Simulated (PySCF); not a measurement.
PySCF was given this input:
```python
from pyscf import gto, scf, dft

mol = gto.Mole()
mol.atom = '''
    C    -0.873408   -0.809235    0.023241
    C    -0.935827    0.569362   -0.313960
    N     0.308554    1.047174   -0.144423
    C     1.117233   -0.003472    0.161465
    N     0.382547   -1.083034    0.314069
    H    -1.682515   -1.506834    0.153501
    H    -1.801917    1.180268   -0.501099
    H     0.610148    2.000278   -0.324304
    H     2.188596    0.037380    0.259900
'''
mol.basis = '6-31g*'
mol.charge = 1
mol.spin = 1
mol.verbose = 5
mol.build()

mf = dft.UKS(mol)
mf.xc = 'camb3lyp'
mf.kernel()
mf.analyze()
```

Q: What does this run give for the <S^2>, total energy, HOMO energy, number of basis functions, nuclear repulsion energy?

A: 
| Quantity | Value |
|---|---|
| <S^2> | 0.766 |
| total energy | -225.7768 Eh |
| HOMO energy | -15.33 eV |
| number of basis functions | 78 |
| nuclear repulsion energy | 164.3056 Eh |

These values belong to the state on which the SCF converged, which isn't shown to be the lowest.

Q: Roughly what does it cost on one core?

A: around 20 core-seconds (rough).
